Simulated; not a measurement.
Reactions of C₇H₉Al, SMILES `[CH3][AlH][c]1ccccc1`.

Calculated with an electronic-structure code (gas phase, PBE0-D4/def2-TZVP geometries, no zero-point term in ΔE). CBS: MP2 limit from def2 TZ/QZ plus the TZ coupled-cluster correction, frozen cores. This one scheme is used for every species. Double bonds are as drawn, so ΔE can hold a change between cis and trans. Functionals use def2-TZVPP. Elements past krypton have def2 core potentials. For Br, I outer-core shells are correlated without core-valence functions, which leaves a few kJ/mol of doubt a bond. Scalar relativity is left out up to krypton. One conformer a species, not always the lowest.

```tsv
reaction	PBE-D4 (kcal/mol)	CCSD(T)/CBS(def2) (kcal/mol)
`[CH3][AlH][c]1ccccc1` + `FCS` → `[CH3][AlH][S]CF` + benzene	-26.2	-26.3
`[CH3][AlH][c]1ccccc1` + `NC[SiH3]` → `[CH3][AlH][NH]C[SiH3]` + benzene	-21.7	-22.0
`[CH3][AlH][c]1ccccc1` + CH₃OH → anisole + `[CH3][AlH2]`	11.4	14.7
`[CH3][AlH][c]1ccccc1` + `Br/C=C/I` → `[CH3][AlH]/[CH]=C/I` + `Brc1ccccc1`	-4.8	-4.3
`[CH3][AlH][c]1ccccc1` + HCl → `[CH3][AlH][Cl]` + benzene	-38.4	-39.6
`[CH3][AlH][c]1ccccc1` + `Sc1ccccc1` → `c1ccc(Sc2ccccc2)cc1` + `[CH3][AlH2]`	8.6	10.0
```

Largest T1 diagnostic: 0.012, for `[CH3][AlH][NH]C[SiH3]`.

Wall times of runs on species here: PBE0-D4/def2-TZVP vibrational analysis (11 runs), 1.5 s to 4.5 min each. They ran on 2 to 4 threads of various AMD EPYC, Arm Neoverse and Intel Xeon processors (where recorded), plus one NVIDIA H100 GPU for 3 of the runs. Some shared hosts and GPUs; development build.
